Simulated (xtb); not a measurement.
xtb input (GFN2-xTB):

```bash
xtb mol.xyz --gfn 2 --ohess tight --chrg -1 --uhf 1
```
mol.xyz:
```
2

B      0.30627074     0.13668834    -0.50836294
H     -0.33648170    -0.13578867     0.44202787
```

End of the output:

```
   ------------------------------------------------------------------------
    298.15    0.339597E-02    0.512413E-02    0.202526E-01   -0.151285E-01
   ------------------------------------------------------------------------

         :::::::::::::::::::::::::::::::::::::::::::::::::::::
         ::                  THERMODYNAMIC                  ::
         :::::::::::::::::::::::::::::::::::::::::::::::::::::
         :: total free energy          -1.622295571870 Eh   ::
         ::.................................................::
         :: total energy               -1.607167112972 Eh   ::
         :: zero point energy           0.001728164016 Eh   ::
         :: G(RRHO) w/o ZPVE           -0.016856622914 Eh   ::
         :: G(RRHO) contrib.           -0.015128458898 Eh   ::
         :::::::::::::::::::::::::::::::::::::::::::::::::::::

optimized geometry written to: xtbopt.xyz

           -------------------------------------------------
          | TOTAL ENERGY               -1.607167112972 Eh   |
          | TOTAL ENTHALPY             -1.602042978455 Eh   |
          | TOTAL FREE ENERGY          -1.622295571870 Eh   |
          | GRADIENT NORM               0.000000493963 Eh/α |
          | HOMO-LUMO GAP               0.000000000021 eV   |
           -------------------------------------------------

------------------------------------------------------------------------
------------------------------------------------------------------------
 total:
 SCF:
 ANC optimizer:
 analytical hessian:
```
